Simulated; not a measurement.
Reactions of `BC[SiH2]O`.

Gas-phase electronic energies from the program, PBE0-D4/def2-TZVP geometries. CCSD(T)/CBS is the MP2 limit (def2-TZVPP, def2-QZVPP) plus CCSD(T) − MP2 in def2-TZVPP, frozen cores. This one scheme is used for every species, atoms too. DFT in def2-TZVPP. Open shells (•) are unrestricted, without spin–orbit coupling. Spin–orbit coupling would lower the free atoms: a little for B, C, O, Si. Bonds to As, Ga are less sure, by a few kJ/mol each and by 10 to 20 or more in all where they break to atoms, as the def2 sets lack core-valence functions. Scalar relativity is left out up to krypton. One conformer a species, not always the lowest.

```tsv
reaction	B2PLYP (kcal/mol)
`BC[SiH2]O` + `[CH3][Al]([CH3])[NH2]` → `B[NH][Al]([CH3])[CH3]` + `C[SiH2]O`	-28.1
`BC[SiH2]O` + `CC(N)F` → `BNC(C)F` + `C[SiH2]O`	-29.9
`BC[SiH2]O` → `[BH2]`• + `[CH2][SiH2]O`•	107.8
`BC[SiH2]O` + `[AsH3]` → `O[SiH2]C[AsH2]` + BH₃	12.5
`BC[SiH2]O` + HCl → `BC[SiH2]Cl` + H₂O	-1.2
`BC[SiH2]O` + HCl → `O[SiH2]CCl` + BH₃	22.6
`BC[SiH2]O` + `[NH2][AlH2]` → `O[SiH2][NH][AlH2]` + `BC`	-13.5
`BC[SiH2]O` + `BNCC=C` → `BN(B)CC=C` + `C[SiH2]O`	-19.0
`BC[SiH2]O` + `[NH2][GaH][OH]` → `[NH2][GaH][O][SiH2]O` + `BC`	-29.1
`BC[SiH2]O` → B• + C• + 7 H• + O• + Si•	933.4
```

(1) Give the CCSD(T)/CBS values in the same order. (An estimate is asked.)

Largest T1 diagnostic: 0.014, for `[NH2][GaH][OH]`.

## Answers

(1) Computed: -27.2, -29.1, 111.2, 11.5, -2.6, 22.8, -13.1, -19.5, -28.2, 942.0 kcal/mol.

Wall-clock times of runs on species here (2 to 15 atoms): PBE0-D4/def2-TZVPP single point (22 runs), 0.2 to 4.5 s each; PBE0-D4/def2-TZVP relaxation (22 runs), 0.65 to 86 s each; MP2/def2-QZVPP single point (14 runs), 12 to 39 s each; PBE0-D4/def2-TZVP vibrational analysis (19 runs), 0.8 s to 3.9 min each. They ran on 2 to 4 threads of various AMD EPYC and Arm Neoverse processors (where recorded). Some hosts were shared with other jobs. The program was a development build.
